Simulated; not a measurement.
Task: Species: Cm V. Configuration: [Rn] 5f6. All-electron calculation, Dirac Kohn-Sham, BLYP, spin-unpolarised, spherical densities, point nucleus; open shells fill j = l - 1/2 first. Program: a radial shooting solver on a logarithmic mesh with Libxc functionals. Some entries of the table are withheld. Estimate them.

orbital,occ.,eigenvalue (Ry),<r^2> (bohr^2)
1s1/2,2,-9458.747,0.0002309
2s1/2,2,-1798.101,0.003379
2p1/2,2,-1735.599,0.002308
2p3/2,4,-1386.798,0.003469
3s1/2,2,-462.4180,0.02191
3p1/2,2,(1),0.01961
3p3/2,4,(2),0.02568
3d3/2,4,-309.1179,(3)
3d5/2,6,-293.0592,(4)
4s1/2,2,-123.0909,(5)
4p1/2,2,-110.2197,0.09996
4p3/2,4,-88.57074,0.1265
4d3/2,4,-68.40152,0.1245
4d5/2,6,-64.48500,0.1327
4f5/2,6,(6),0.1232
4f7/2,8,(7),0.1271
5s1/2,2,-30.31776,0.4205
5p1/2,2,(8),0.4525
5p3/2,4,(9),0.5724
5d3/2,4,-12.25434,0.7044
5d5/2,6,-11.44548,0.7539
6s1/2,2,-6.90787,1.958
6p1/2,2,-5.33874,2.380
6p3/2,4,-4.38155,3.116
5f5/2,6,(10),1.556
5f7/2,0,(11),1.631

Result: 
(1) 3p1/2 eigenvalue (Ry): -434.1411
(2) 3p3/2 eigenvalue (Ry): -352.8635
(3) 3d3/2 <r^2> (bohr^2): 0.01916
(4) 3d5/2 <r^2> (bohr^2): 0.02076
(5) 4s1/2 <r^2> (bohr^2): 0.1007
(6) 4f5/2 eigenvalue (Ry): -37.92734
(7) 4f7/2 eigenvalue (Ry): -36.86985
(8) 5p1/2 eigenvalue (Ry): -25.16367
(9) 5p3/2 eigenvalue (Ry): -19.75890
(10) 5f5/2 eigenvalue (Ry): -3.38384
(11) 5f7/2 eigenvalue (Ry): -3.27233

Cost: the calculation behind this needed 0.55 s of wall time on one thread (processor not recorded).
